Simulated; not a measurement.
Ds5+, 105 electrons, occupied as [Rn] 5f14 6d5 (the NIST ground configuration). Calculated with a radial shooting solver on a logarithmic mesh with Libxc functionals: Dirac Kohn-Sham, PBE, spin-unpolarised, spherical densities, point nucleus; open shells fill j = l - 1/2 first.

Spin-orbit splittings of the eigenvalues, e(l+1/2) - e(l-1/2), with zeta = 2 splitting/(2l+1) and mean radii in bohr:

shell,occ.,splitting (eV),zeta (eV),<r> j=l-1/2,<r> j=l+1/2
2p,6,9833,6556,0.03247,0.04557
3p,6,2369,1579,0.1020,0.1253
3d,10,411.6,164.6,0.1069,0.1133
4p,6,669.7,446.5,0.2322,0.2750
4d,10,109.6,43.83,0.2667,0.2781
4f,14,31.98,9.137,0.2577,0.2631
5p,6,188.5,125.7,0.4787,0.5641
5d,10,26.80,10.72,0.5996,0.6256
5f,14,5.379,1.537,0.7420,0.7600
6p,6,37.93,25.29,1.042,1.263
6d,5,3.477,1.391,1.565,1.642

The calculation behind this took 0.22 s (wall time) on one thread (processor not recorded).
